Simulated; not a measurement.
Nd IV, 57 electrons, occupied as [Xe] 4f3.

All-electron calculation, scalar-relativistic Kohn-Sham, exchange-only LDA, spin-polarised, spherical densities, finite nucleus; open shells are filled with parallel spins first (spin-orbit coupling, left out, can overturn this in heavy ions); Fermi nuclear charge, rms radius 4.9123 fm. Program: a radial shooting solver on a logarithmic mesh with Libxc functionals.

Energy parts (Ry):
total: -19218.8811
kinetic: 20457.1702
electron-nucleus: -46584.3181
Hartree: 7325.2830
exchange: -417.0162

Orbitals (lengths in bohr, moments of r in powers of bohr; r(90%) holds 90 % of the orbital's charge):
orbital  occ.  eigenvalue (Ry)      <r>  r(90%)
1s down     1        -3188.477  0.02365  0.0427
1s up       1        -3188.477  0.02365  0.0427
2s up       1        -517.5533   0.1011   0.156
2s down     1        -517.5514   0.1011   0.156
2p up       3        -463.1385  0.08883   0.145
2p down     3        -463.1372  0.08883   0.145
3s up       1        -113.9810   0.2668   0.391
3s down     1        -113.9071   0.2667   0.391
3p up       3        -96.81440   0.2648   0.397
3p down     3        -96.74110   0.2647   0.396
3d up       5        -72.91249   0.2420   0.378
3d down     5        -72.85493   0.2418   0.378
4s up       1        -24.41899   0.6069   0.872
4s down     1        -24.22691   0.6067   0.872
4p up       3        -18.78186   0.6423   0.934
4p down     3        -18.58911   0.6421   0.934
4d up       5        -10.75902   0.7039    1.06
4d down     5        -10.56691   0.7042    1.06
5s up       1         -4.90609    1.431    2.05
5s down     1         -4.78861    1.443    2.07
5p up       3         -3.47150    1.642    2.38
5p down     3         -3.37967    1.661    2.41
4f up       3         -2.22955   0.9680    1.65
4f down     0         -2.05748   0.9907    1.70
5d up       0         -1.70972    2.273    3.39
5d down     0         -1.66332    2.316    3.45
6s up       0         -1.51446    3.281    4.64
6s down     0         -1.49281    3.312    4.69

The highest occupied level is 4f up at -30.335 eV. The density falls to 0.001 e/bohr^3 at r = 3.40 bohr. Spin moment in Bohr magnetons: 3. Summed over all electrons, <r^2> = 37.52 bohr^2, which gives a Langevin (diamagnetic) susceptibility term of -29.7 x 10^-6 cm^3/mol. The spin density at the nucleus is -0.284 e/bohr^3 (1s 0.008, 2s -0.364, 3s -4.954, 4s -0.526, 5s 5.551). For comparison, the ionisation energy in NIST's Atomic Spectra Database is 40.60 eV (semi-empirical). In exact Kohn-Sham theory the highest level is minus the ionisation energy, but local and semilocal functionals leave it too shallow, through self-interaction and a potential that decays too fast; potentials with the right tail come closer. The electron density at the nucleus is 4.704e+05 e/bohr^3 (large components only).

Cost: the run behind this needed 0.22 s of wall time on one thread (processor not recorded).
